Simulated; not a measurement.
The numbers below are computed, except where a source is named.
The fluorine ion F4+, configuration [He] 2s2 2p0.75 3p0.25 (fractional occupations, a model configuration). Level of theory: scalar-relativistic Kohn-Sham, exchange-only r2SCAN, spin-polarised, spherical densities, finite nucleus; open shells are filled with parallel spins first; meta-GGA in the generalised Kohn-Sham scheme; Fermi nuclear charge, rms radius 2.8976 fm (a radial shooting solver on a logarithmic mesh with Libxc functionals).

Normalised radial functions P(r) = r R(r), r in bohr:

r           2s up
0.009901   0.1349
0.01107    0.1492
0.01239    0.1649
0.01385    0.1819
0.01562    0.2017
0.01747    0.2217
0.01954    0.2432
0.02204    0.2678
0.02465    0.2922
0.02757    0.3179
0.03108    0.3465
0.03477    0.3741
0.03889    0.4020
0.04349    0.4298
0.04904    0.4587
0.05485    0.4840
0.06135    0.5066
0.06917    0.5266
0.07737    0.5399
0.08654    0.5463
0.09758    0.5436
0.1091     0.5302
0.1221     0.5043
0.1365     0.4641
0.154      0.4034
0.1722     0.3287
0.1926     0.2360
0.2172     0.1170
0.2429    -0.0117
0.2717    -0.1561
0.3063    -0.3239
0.3426    -0.4873
0.3832    -0.6499
0.4286    -0.8034
0.4833    -0.9478
0.5406    -1.0545
0.6046    -1.1264
0.6817    -1.1583
0.7625    -1.1423
0.8529    -1.0827
0.9616    -0.9764
1.076     -0.8468
1.203     -0.7004
1.346     -0.5499
1.517     -0.3985
1.697     -0.2770
1.898     -0.1801
2.14      -0.1047
2.394     -0.0581
2.677     -0.0296
3.019     -0.0129
3.377     -0.0053
3.777     -0.0019
4.224     -0.0006
4.763     -0.0001
5.327     0.0000
5.959     0.0000
6.719     0.0000
7.515     0.0000

2s up: eigenvalue -122.16 eV, 1 radial node at r = 0.241 bohr, <r> = 0.827 bohr, 90 % of the charge inside 1.28 bohr.

Cost: the run behind this took 0.12 s on one thread of Arm Neoverse N1. The host was shared, so the time is rough.
